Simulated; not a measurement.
Several starts with the same atoms were relaxed. Zn(Et)(OH). Multiplicity 1 throughout.

Start A:

```xyz
10

Zn    -1.0181     0.5055    -1.5576
C      0.4061     0.5055    -0.1334
C      0.9060    -0.8885     0.2258
H     -0.0427     0.9610     0.7494
H      1.2540     1.1244    -0.4152
H      1.3874    -1.3725    -0.6213
H      0.0951    -1.5266     0.5773
H      1.6421    -0.8156     1.0309
O     -2.2466     0.5055    -0.3291
H     -2.3833     1.0014     0.4732
```
Charge 0, spin multiplicity 1.

The numbers are results of PBE0/def2-TZVP, restricted, not measurements.

```json
[
 {"": "A", "start": "ligands placed rigidly round Zn1: bent 90", "first stationary point": "minimum", "final structure": "same bonds, linear", "point group": "C1", "ΔE (kcal/mol)": "0.0"},
 {"": "B", "start": "ligands placed rigidly round Zn1: linear, second arrangement", "first stationary point": "minimum", "final structure": "same bonds, linear", "point group": "C1", "ΔE (kcal/mol)": "0.0"},
 {"": "C", "start": "ligands placed rigidly round Zn1: bent 120, second arrangement", "first stationary point": "minimum", "final structure": "same bonds, linear", "point group": "C1", "ΔE (kcal/mol)": "0.0"},
 {"": "D", "start": "ligands placed rigidly round Zn1: linear", "first stationary point": "minimum", "final structure": "same bonds, linear", "point group": "C1", "ΔE (kcal/mol)": "0.0"},
 {"": "E", "start": "ligands placed rigidly round Zn1: bent 120", "first stationary point": "minimum", "final structure": "same bonds, linear", "point group": "C1", "ΔE (kcal/mol)": "0.0"},
 {"": "F", "start": "reference geometry (rough xTB geometry)", "first stationary point": "minimum", "final structure": "same bonds, linear", "point group": "C1", "ΔE (kcal/mol)": "0.0"},
 {"": "G", "start": "ligands placed rigidly round Zn1: bent 150, second arrangement", "first stationary point": "minimum", "final structure": "same bonds, linear", "point group": "C1", "ΔE (kcal/mol)": "0.0"}
]
```

ΔE is the electronic energy of the final structure above the lowest one found. Bonds are judged by distance (1.2 times the sum of covalent radii, 1.32 for bridging hydrogen, 1.5 where pieces are held stiffly; atoms across a flat four-ring of two O, N, S or halogen bridges, and doubly bridged s-block atoms, are not joined). An optimiser finds the nearest stationary point, so a lower structure may exist.
